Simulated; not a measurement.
Kinetic energies: the exact non-interacting value of the Kohn-Sham orbitals and orbital-free approximations, as 100 (|E| - |E exact|)/|E exact|, negative where the magnitude is too small. Species: Fr [Rn] 7s1; Be [He] 2s2. Method: non-relativistic Kohn-Sham, LDA (Slater exchange, Perdew-Wang correlation), spin-polarised, spherical densities, point nucleus; computed with a radial shooting solver on a logarithmic mesh with Libxc functionals. Every spin shell is full or empty, so the densities are truly spherical. Functionals are evaluated on that one density, not self-consistently.

functional,Fr,Be
exact (hartree),22463.6,14.3088
Thomas-Fermi,-4.48,-10.26
von Weizsacker,-65.61,-6.60
TF + vW,+29.91,+83.14
TF + vW/9,-0.66,+0.12
APBEK,+0.06,+0.10
revAPBEK,+0.19,+0.92
Perdew 92,-0.65,+0.14
Thakkar,-0.79,+0.33
Pearson,-0.80,-4.20
LKT,+15.41,+54.18
PG1,+12.00,+46.76
DePristo-Kress,-0.19,-1.38
Ernzerhof,-0.46,+2.21

Time and hardware: of two timed runs behind this, the shorter took 0.12 s of wall time and the longer 0.44 s, on one thread (processor not recorded).
